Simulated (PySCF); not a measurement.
C4H16Ga2N2, neutral, multiplicity 1. Atoms are numbered in the order given.

```xyz
24

Ga     1.4752     0.0000     0.0003
Ga    -1.4752     0.0000     0.0003
N      0.0000     1.3893     0.0038
H      0.0000     2.0006    -0.8118
H      0.0000     1.9965     0.8226
C      2.3624     0.0000     1.7665
H      3.0031    -0.8869     1.8953
H      1.6238     0.0000     2.5847
H      3.0031     0.8869     1.8953
C      2.3514     0.0000    -1.7713
H      2.9913    -0.8869    -1.9042
H      2.9913     0.8869    -1.9042
H      1.6076     0.0000    -2.5849
N      0.0000    -1.3893     0.0038
H      0.0000    -2.0006    -0.8118
H      0.0000    -1.9965     0.8226
C     -2.3624     0.0000     1.7665
H     -3.0031    -0.8869     1.8953
H     -3.0031     0.8869     1.8953
H     -1.6238     0.0000     2.5847
C     -2.3514     0.0000    -1.7713
H     -2.9913    -0.8869    -1.9042
H     -1.6076     0.0000    -2.5849
H     -2.9913     0.8869    -1.9042
```
Charge 0, spin multiplicity 1.

Coordinates come from a PBE0-D3(BJ)/def2-SVP optimisation. The isomer is the one that the SMILES or the coordinates give; other isomers of the formula were not compared. One conformer was computed; it need not be the lowest.

The numbers are results of ωB97X/def2-SVP in PySCF, not measurements.

Gas-phase values at a fixed geometry.

Estimate the frontier levels, gap, dipole moment and polarisability. (The exact figures need the calculation; the answer reports its results.)


```json
{
  "highest_occupied_level": "-9.53 eV",
  "lowest_empty_level": "2.79 eV",
  "orbital_gap": "12.32 eV",
  "dipole_moment": "0.01 D",
  "quadrupole, principal values (traceless, Buckingham form, about the centre of nuclear charge)": "-9.92, -4.84, 14.77 D·Å",
  "mean_static_polarisability": "103.9 bohr³ (15.40 Å³)",
  "polarisability_principal_values": "88.6, 108.9, 114.3 bohr³"
}
```
